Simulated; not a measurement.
Values are calculated unless marked as measured or tabulated.
All-electron atom: Cm3+ in [Rn] 5f7.

Code: a radial shooting solver on a logarithmic mesh with Libxc functionals. Model: non-relativistic Kohn-Sham, exchange-only B88, spin-polarised, spherical densities, point nucleus; open shells are filled with parallel spins first (spin-orbit coupling, left out, can overturn this in heavy ions); relativity is left out, which matters for an element this heavy.

Energy parts (hartree):
| part | energy |
|---|---|
| total | -28391.7037 |
| kinetic | 28391.7037 |
| electron-nucleus | -67278.3750 |
| Hartree | 10957.0912 |
| exchange | -462.1236 |

Orbitals (lengths in bohr, moments of r in powers of bohr; r(90%) holds 90 % of the orbital's charge):
1s up: occ. 1; eigenvalue (hartree) -4034.265; r(90%) 0.0280
1s down: occ. 1; eigenvalue (hartree) -4034.265; r(90%) 0.0280
2s up: occ. 1; eigenvalue (hartree) -706.4977; r(90%) 0.101
2s down: occ. 1; eigenvalue (hartree) -706.4946; r(90%) 0.101
2p up: occ. 3; eigenvalue (hartree) -684.6005; r(90%) 0.0893
2p down: occ. 3; eigenvalue (hartree) -684.5988; r(90%) 0.0893
3s up: occ. 1; eigenvalue (hartree) -181.1709; r(90%) 0.237
3s down: occ. 1; eigenvalue (hartree) -181.1255; r(90%) 0.237
3p up: occ. 3; eigenvalue (hartree) -170.3529; r(90%) 0.230
3p down: occ. 3; eigenvalue (hartree) -170.3111; r(90%) 0.230
3d up: occ. 5; eigenvalue (hartree) -150.1286; r(90%) 0.206
3d down: occ. 5; eigenvalue (hartree) -150.0980; r(90%) 0.206
4s up: occ. 1; eigenvalue (hartree) -47.32737; r(90%) 0.491
4s down: occ. 1; eigenvalue (hartree) -47.30974; r(90%) 0.491
4p up: occ. 3; eigenvalue (hartree) -42.25802; r(90%) 0.495
4p down: occ. 3; eigenvalue (hartree) -42.23914; r(90%) 0.495
4d up: occ. 5; eigenvalue (hartree) -32.78330; r(90%) 0.499
4d down: occ. 5; eigenvalue (hartree) -32.76055; r(90%) 0.499
4f up: occ. 7; eigenvalue (hartree) -19.59656; r(90%) 0.495
4f down: occ. 7; eigenvalue (hartree) -19.56074; r(90%) 0.495
5s up: occ. 1; eigenvalue (hartree) -11.08418; r(90%) 0.993
5s down: occ. 1; eigenvalue (hartree) -10.92164; r(90%) 0.990
5p up: occ. 3; eigenvalue (hartree) -9.06872; r(90%) 1.04
5p down: occ. 3; eigenvalue (hartree) -8.89879; r(90%) 1.04
5d up: occ. 5; eigenvalue (hartree) -5.51563; r(90%) 1.17
5d down: occ. 5; eigenvalue (hartree) -5.33215; r(90%) 1.17
5f up: occ. 7; eigenvalue (hartree) -1.40927; r(90%) 1.72
5f down: occ. 0; eigenvalue (hartree) -1.22931; r(90%) 1.79
6s up: occ. 1; eigenvalue (hartree) -2.29033; r(90%) 2.20
6s down: occ. 1; eigenvalue (hartree) -2.17023; r(90%) 2.25
6p up: occ. 3; eigenvalue (hartree) -1.71026; r(90%) 2.47
6p down: occ. 3; eigenvalue (hartree) -1.61495; r(90%) 2.55

The highest occupied level is 5f up at -38.348 eV. Summed over all electrons, <r^2> = 52.81 bohr^2, which gives a Langevin (diamagnetic) susceptibility term of -41.8 x 10^-6 cm^3/mol. The spin density at the nucleus is -0.188 e/bohr^3 (1s 0.005, 2s -0.479, 3s -1.170, 4s 0.101, 5s -5.378, 6s 6.733).

Cost: the run behind this needed 0.35 s on one thread (processor not recorded).
